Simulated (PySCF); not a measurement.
**Adding and removing an electron: AtSe**

PBE0; At def2-SVP with ECP60, Se def2-SVP; scalar-relativistic core potentials (PySCF 2.14). Neutral (UKS): doublet (π ↑), Re = 2.562 Å, ωe = 241 cm⁻¹, De = 2.05 eV, HOMO -6.30 eV, LUMO -4.29 eV.

AtSe⁺ (UKS): triplet (π ↑↑), Re = 2.467 Å, ωe = 281 cm⁻¹. The energies at the minima are -2663.45766 hartree for AtSe and -2663.14643 for AtSe⁺.

Task: Work out the adiabatic ionisation energy, without and with harmonic zero-point energies (1 hartree = 27.2114 eV, 1 eV = 8065.5 cm⁻¹), and the change of the bond length.

Result: At PBE0: 0.31123 hartree = 8.469 eV between the minima; the zero-point term (281.0 − 241.0)/2 cm⁻¹ = +0.002 eV makes it 8.471 eV. Re changes by -9.5 pm against the neutral. The electron leaves a π orbital, and the shorter bond of the ion fits an antibonding orbital, or a change in how ionic the bond is.

Spin–orbit coupling is left out, which matters for elements this heavy, above all for dissociation energies. States were picked by a PBE0 search and need not be the measured ground states.
